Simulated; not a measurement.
Reactions of CH5ClGeOS, SMILES `C[O][GeH]([SH])[Cl]`.

Isolated molecules relaxed with PBE0-D4/def2-TZVP; ΔE leaves out vibrations. CBS: MP2 limit from def2 TZ/QZ plus the TZ coupled-cluster correction, frozen cores. This one scheme is used for every species. Functionals use def2-TZVPP. Open shells (•) are unrestricted, without spin–orbit coupling. For Ge outer-core shells are correlated without core-valence functions, which leaves a few kJ/mol of doubt a bond. Scalar relativity is left out up to krypton. Each species was taken in one conformer, which may not be the lowest.

| reaction | CCSD(T)/CBS(def2) (eV) |
| --- | --- |
| `C[O][GeH]([SH])[Cl]` + CH₄ → `C[O][GeH]([CH3])[SH]` + HCl | 0.90 |
| `C[O][GeH]([SH])[Cl]` + `F[SiH](F)F` → `C[O][GeH2][Cl]` + `F[Si](F)(F)S` | 0.13 |
| `C[O][GeH]([SH])[Cl]` + `[OH][GeH2][F]` → `[SH][GeH2][Cl]` + `C[O][GeH]([OH])[F]` | ? |
| `C[O][GeH]([SH])[Cl]` + CH₃SH → `C[O][GeH]([Cl])[S]C` + H₂S | -0.05 |
| `C[O][GeH]([SH])[Cl]` + `CN[SiH2][AlH2]` → `C[NH][GeH]([Cl])[O]C` + `[AlH2][SiH2]S` | ? |
| `C[O][GeH]([SH])[Cl]` + `CS[SiH](Cl)Cl` → `C[O][GeH]([Cl])[S]C` + `S[SiH](Cl)Cl` | 0.03 |
| `C[O][GeH]([SH])[Cl]` → `C[O][Ge][Cl]` + H₂S | 0.87 |
| `C[O][GeH]([SH])[Cl]` + H₂ → `C[O][GeH2][SH]` + HCl | 0.65 |
| `C[O][GeH]([SH])[Cl]` + NH₃ → `C[O][GeH]([NH2])[Cl]` + H₂S | ? |
| `C[O][GeH]([SH])[Cl]` → `[SH][GeH][Cl]`• + `C[O]`• | 4.24 |

**Question.** Fill in the missing values. (An estimate is asked.)

**Answer.** The calculation gave: `C[O][GeH]([SH])[Cl]` + `[OH][GeH2][F]` → `[SH][GeH2][Cl]` + `C[O][GeH]([OH])[F]`: -0.08 eV; `C[O][GeH]([SH])[Cl]` + `CN[SiH2][AlH2]` → `C[NH][GeH]([Cl])[O]C` + `[AlH2][SiH2]S`: +0.06 eV; `C[O][GeH]([SH])[Cl]` + NH₃ → `C[O][GeH]([NH2])[Cl]` + H₂S: +0.39 eV.

Largest T1 diagnostic: 0.019, for `C[O]`•.

Wall-clock times of runs on species here (2 to 14 atoms): PBE0-D4/def2-TZVPP single point (25 runs), 0.05 to 9.5 s each on 2 to 4 threads, plus one NVIDIA H100 GPU for 3 of the runs; PBE0-D4/def2-TZVP vibrational analysis (17 runs), 0.15 s to 8.4 min each on 2 to 4 threads. They ran on various AMD EPYC, Arm Neoverse and Intel Xeon processors (where recorded). Some hosts and some GPUs were shared, and the program was a development build.
